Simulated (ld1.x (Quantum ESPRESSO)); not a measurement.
**Configuration tests for astatine (TM)**

| Quantity | Value |
| --- | --- |
| Element | At |
| Generator | ld1.x (Quantum ESPRESSO) 7.5 |
| Type | norm-conserving Troullier–Martins (Kleinman–Bylander form) |
| Functional | LDA (PZ) |
| Relativity | scalar-relativistic |
| Frozen core | [Xe] 4f14 |
| Valence charge | 17 |
| Reference configuration | 5d10 6s1.5 6p5.5 |
| Partial waves | 6s (bound): rc 1.55 bohr; 6p (bound): rc 1.70 bohr; 5d (bound): rc 1.10 bohr |
| Local potential | all-electron potential smoothed inside 1.00 bohr (lloc = -2) |
| Core correction | Bessel-smoothed model core inside 0.85 bohr |

Energies are relative to the spin-unpolarised reference configuration 5d10 6s1.5 6p5.5; without spin polarisation the order of configurations can differ from experiment. Spin-polarised rows fill each open shell by Hund’s rule, majority spin first.

| valence configuration | charge | ΔE all-electron (eV) | error AE − PS (meV) |
| --- | --- | --- | --- |
| 5d10 6s2 6p5 | 0 | -6.447 | +0.7 |
| 5d10 6s2 6p4 | +1 | 4.245 | -4.7 |
| 5d10 6s2 6p3 | +2 | 23.207 | -13 |
| 5d10 6s2 6p4.5 | +0.5 | -2.082 | -1.5 |
| 5d10 6s2 6p5.3 | -0.3 | -8.178 | +1.6 |
| 5d10 6s2 6p2 | +3 | 51.162 | -22 |
| 5d9 6s2 6p6 | 0 | 28.252 | -190 |
| 5d10 6s1.5 6p5.5 (spin-polarised) | 0 | -0.118 | +0.7 |

Problem. What are ΔE and the potential's error for 5d10 6s2 6p5 (spin-polarised)?

Solution. ΔE = -6.558 eV all-electron; the error (AE − PS) is +0.9 meV.

Levels in the configuration 5d9 6s2 6p6:

```json
{"level": "5d", "all-electron (eV)": "-44.364", "pseudo (eV)": "-44.727"}
{"level": "6s", "all-electron (eV)": "-21.545", "pseudo (eV)": "-21.569"}
{"level": "6p", "all-electron (eV)": "-7.813", "pseudo (eV)": "-7.802"}
```

Note: ghost states, extra bound levels that the all-electron valence spectrum of the same l lacks: s at -192.7 eV, p at -72.6 eV. A true bound ghost makes a file unfit for plane-wave use.

Time and hardware: the calculation behind this needed 2.6 s of wall time on one thread (processor not recorded).
